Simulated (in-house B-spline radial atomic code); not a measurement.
Ionisation energies with and without relativity, with size and susceptibility from the Dirac run. Dirac energy differences include first-order Breit, QED and recoil terms. NIST's values go from ground level to ground level; the uncertainty of those that are theory runs from under 0.1 % in few-electron ions to several per cent in heavy many-electron ones. Computed with a B-spline radial code for spherical atoms: non-relativistic Hartree-Fock and Dirac-Hartree-Fock, averages of the configuration (point nuclei without relativity, finite nuclei with it).

| ion | configuration | configuration after | ionisation non-relativistic (eV) | ionisation Dirac Breit and QED (eV) | tabulated value (eV) | radius at density 0.001 (bohr) | diamagnetic susceptibility (10⁻⁶ cm³/mol) |
| --- | --- | --- | --- | --- | --- | --- | --- |
| Si2+ | [Ne] 3s2 | [Ne] 3s1 | 31.96 | 32.02 | 33.493 | 3.462 | -9.4294 |
| S2+ | [Ne] 3s2 3p2 | [Ne] 3s2 3p1 | ? | ? | ? | ? | ? |
| Sc2+ | [Ar] 3d1 | [Ne] 3s2 3p6 | ? | ? | ? | ? | ? |
| Tc2+ | [Kr] 4d5 | [Kr] 4d4 | 27.50 | 27.09 | 29.55 | 3.514 | -24.587 |
| Rh2+ | [Kr] 4d7 | [Kr] 4d6 | 31.18 | 30.70 | 31.06 | 3.38 | -24.129 |
| Pd2+ | [Kr] 4d8 | [Kr] 4d7 | 33.01 | 32.50 | 32.93 | 3.313 | -23.807 |
| Re2+ | [Xe] 4f14 5d5 | [Xe] 4f14 5d4 | 26.57 | 25.59 | 27 | 3.682 | -33.298 |
| Cf2+ | [Rn] 5f10 | [Rn] 5f9 | 29.79 | 21.80 | 22.4 | 3.554 | -42.427 |

Q: Fill in the row of S2+.

A: ionisation non-relativistic (eV): 33.31; ionisation Dirac Breit and QED (eV): 33.30; tabulated value (eV): 34.86; radius at density 0.001 (bohr): 3.402; diamagnetic susceptibility (10⁻⁶ cm³/mol): -11.981.

Q: Fill in the row of Sc2+.

A: ionisation non-relativistic (eV): 23.88; ionisation Dirac Breit and QED (eV): 23.74; tabulated value (eV): 24.75684; radius at density 0.001 (bohr): 3.081; diamagnetic susceptibility (10⁻⁶ cm³/mol): -12.843.

Time and hardware: 32 timed runs behind this took 0.03 to 3.3 s of wall time each (median 0.46 s), on one thread (processor not recorded).
